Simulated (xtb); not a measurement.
The xtb input:
```
$ xtb coord --gfn 2 --uhf 2 --json

# file coord
$coord
      0.0000000000       0.0000000000       0.0000000000  o
$end
```

### Question
What does this run give for the dipole moment, total energy?

### Answer

The dipole moment is 0.00 D. The total energy comes out as -3.7676 Eh.
